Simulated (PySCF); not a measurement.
A side-by-side comparison of computed properties.

First species: C3H6O2SSi.
SMILES with atom numbers: `[CH2:1]=[C:2]([S:3][SiH3:4])[C:5](=[O:6])[OH:7]` (hydrogens: H8, H9 on C1; H10, H11, H12 on Si4; H13 on O7)

Second species: C₃H₂Cl₄OSi.
Cartesian coordinates in Å at the GFN2-xTB level; atoms count from 1:
```xyz
11
C3H2Cl4OSi angstrom
O     -3.409   -0.043    0.633
C     -2.320    0.238    0.358
C     -1.097    0.514   -0.001
Cl    -0.872    1.732   -1.234
C      0.131   -0.044    0.606
Cl    -0.291   -1.583    1.404
Cl     0.746    1.076    1.883
Si     1.601   -0.343   -0.631
Cl     0.859   -1.398   -2.149
H      2.562   -1.108    0.149
H      2.096    0.961   -1.044
```

Levels: wB97X-D/def2-SVPD for dipole moment, HOMO energy, LUMO energy, HOMO–LUMO gap, static isotropic polarisability and electronic spatial extent ⟨r²⟩ about the centre of nuclear charge; TDDFT wB97X-D/def2-SVPD for lowest singlet excitation; TDA wB97X-D/def2-SVPD for lowest triplet excitation (Tamm–Dancoff); GFN2-xTB for rotational constant A and rotational constant C. Geometries: GFN2-xTB. All species are isolated and taken at one optimised geometry, non-relativistic unless stated. Electronic properties by PySCF.

Dipoles, sizes and rotational constants follow the conformer. The torsions of the flexible species, by atom-mapped SMILES:
- `[CH2:1]=[C:2]([S:3][SiH3:4])[C:5](=[O:6])[OH:7]`: C1–C2–S3–Si4 -179°, C1–C2–C5–O6 180°, H–O7–C5–C2 180°
- `[O:1]=[C:2]=[C:3]([Cl:4])[C:5]([Cl:6])([Cl:7])[SiH2:8][Cl:9]`: C2–C3–C5–Cl6 23°, C3–C5–Si8–Cl9 -51°

| property | column X | column Y |
| --- | --- | --- |
| dipole moment | 1.32 D | 3.09 D |
| HOMO energy | -9.21 eV | -8.44 eV |
| LUMO energy | -0.84 eV | -0.24 eV |
| HOMO–LUMO gap | 8.37 eV | 8.20 eV |
| lowest singlet excitation | 2.90 eV | 4.23 eV |
| lowest triplet excitation (Tamm–Dancoff) | 2.53 eV | 2.86 eV |
| static isotropic polarisability | 115.2 au | 92.8 au |
| electronic spatial extent ⟨r²⟩ about the centre of nuclear charge | 2257 bohr² | 1118 bohr² |
| rotational constant A | 0.787 GHz | 2.824 GHz |
| rotational constant C | 0.566 GHz | 1.011 GHz |

Question: Which column belongs to which species?

Answer: Column X is the second species and column Y the first. The first has 13 atoms and 70 electrons, the second 11 and 110.

Question: How does each property change from the first species to the second?

Answer: dipole moment -1.77 D; HOMO energy -0.77 eV; LUMO energy -0.60 eV; HOMO–LUMO gap +0.17 eV; lowest singlet excitation -1.33 eV; lowest triplet excitation (Tamm–Dancoff) -0.33 eV; static isotropic polarisability +22.4 au; electronic spatial extent ⟨r²⟩ about the centre of nuclear charge +1139 bohr²; rotational constant A -2.037 GHz; rotational constant C -0.445 GHz.

On the first: The 8 singlets span 4.23 to 7.14 eV, and their oscillator strengths add up to 0.37. S1 lies 3.97 eV below the HOMO–LUMO gap; its leading configuration is HOMO→LUMO, weight 0.98.

On the second: 1 of the 8 computed singlets lies in the visible range (750 to 380 nm, 1.65 to 3.26 eV), with an oscillator strength of 0.000. The principal polarisabilities are 107.2, 111.7 and 126.7 au; their mean is the isotropic value.

Cost: of two timed runs behind this (TDDFT wB97X-D/def2-SVPD; inputs of 11 to 13 atoms), the shorter needed 69 s of wall time and the longer 78 s, on one thread of Arm Neoverse N1 or Arm Neoverse V2. The hosts were shared with other jobs.
